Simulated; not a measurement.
Results of a calculation; reference values are marked as such.
The astatine anion At-, [Rn], held by a Watson sphere: a shell of charge +1 at radius R that stands for the Madelung well of a crystal (potential energy -1/R inside, -1/r outside, in hartree with lengths in bohr). Level of theory: scalar-relativistic Kohn-Sham, LDA (Slater exchange, Perdew-Wang correlation), spin-polarised, spherical densities, finite nucleus; Fermi nuclear charge, rms radius of each element as measured or else 0.836 A^(1/3) + 0.57 fm (a radial shooting solver on a logarithmic mesh with Libxc functionals). Response by self-consistent Sternheimer equations with the Hartree and adiabatic LDA kernel, the relativistic mass of each level held fixed and spin-orbit coupling left out. The sphere does not respond.

R (bohr),e(5d) (eV),e(6s) (eV),e(6p) (eV),<r> 6p (bohr),sum of <r^2> (bohr^2),X-ray form factor at sin(theta)/lambda = 0.3 1/angstrom,alpha (bohr^3)
3.47,-38.516,-18.859,-6.626,2.726,88.31,63.671,53.71
4.21,-37.920,-18.142,-5.940,2.783,90.89,63.688,63.08
4.25,-37.889,-18.107,-5.904,2.786,91.01,63.689,63.57
4.51,-37.689,-17.882,-5.678,2.800,91.70,63.691,66.69
5.27,-37.138,-17.288,-5.073,2.830,93.24,63.695,74.92
6.15,-36.580,-16.710,-4.481,2.850,94.37,63.697,82.51
6.63,-36.313,-16.437,-4.205,2.856,94.77,63.697,85.76

Cost: 7 timed runs behind this needed 0.8 to 1.3 s of wall time each (median 1.2 s), on one thread (processor not recorded).
